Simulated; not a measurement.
Values are calculated unless marked as measured or tabulated.
Pb IV, configuration [Xe] 4f14 5d10 6s1.

Code: a radial shooting solver on a logarithmic mesh with Libxc functionals. Model: Dirac Kohn-Sham, LDA (Slater exchange, Perdew-Zunger correlation), spin-unpolarised, spherical densities, finite nucleus; Fermi nuclear charge, rms radius 5.5012 fm.

Energy parts (eV):
| part | energy |
|---|---|
| total | -568974.18 |
| kinetic | 661405.11 |
| electron-nucleus | -1437430.89 |
| Hartree | 217336.40 |
| exchange-correlation | -10284.80 |

Orbitals (lengths in bohr, moments of r in powers of bohr):
orbital	occ.	eigenvalue (eV)	<r^2>	small-component weight
1s1/2	2	-87877.83	0.0003580	9.77e-02
2s1/2	2	-15731.01	0.005372	2.25e-02
2p1/2	2	-15120.00	0.003777	2.27e-02
2p3/2	4	-12933.03	0.004959	1.99e-02
3s1/2	2	-3797.492	0.03483	7.58e-03
3p1/2	2	-3519.343	0.03162	7.54e-03
3p3/2	4	-3031.514	0.03796	6.74e-03
3d3/2	4	-2569.731	0.02894	6.63e-03
3d5/2	6	-2465.816	0.03065	6.42e-03
4s1/2	2	-881.2424	0.1670	2.62e-03
4p1/2	2	-760.5693	0.1692	2.52e-03
4p3/2	4	-640.8956	0.2007	2.21e-03
4d3/2	4	-443.1748	0.2085	2.01e-03
4d5/2	6	-420.8310	0.2194	1.93e-03
5s1/2	2	-172.7080	0.8165	7.08e-04
4f5/2	6	-164.5673	0.2434	1.57e-03
4f7/2	8	-159.5302	0.2503	1.54e-03
5p1/2	2	-131.2937	0.9361	6.21e-04
5p3/2	4	-108.6797	1.135	5.23e-04
5d3/2	4	-51.2781	1.814	3.35e-04
5d5/2	6	-48.5936	1.941	3.14e-04
6s1/2	1	-37.9420	4.860	1.28e-04
6p1/2	0	-28.5371	6.432	9.68e-05
6p3/2	0	-25.6719	7.631	8.35e-05
7s1/2	0	-14.8625	21.38	3.88e-05

The highest occupied level is 6s1/2 at -37.942 eV. For comparison, the ionisation energy in NIST's Atomic Spectra Database is 42.333 eV (measured). In exact Kohn-Sham theory the highest level is minus the ionisation energy, but local and semilocal functionals leave it too shallow, through self-interaction and a potential that decays too fast; potentials with the right tail come closer. The density falls to 0.001 e/bohr^3 at r = 3.38 bohr. The electron density at the nucleus is 2.725e+06 e/bohr^3.

Beside tabulated values, note that spin-unpolarised runs miss the spin-polarisation part of the exchange energy of open shells.

The run behind this needed 0.15 s on one thread of Arm Neoverse V2. The host was shared with other jobs, which can slow a run.
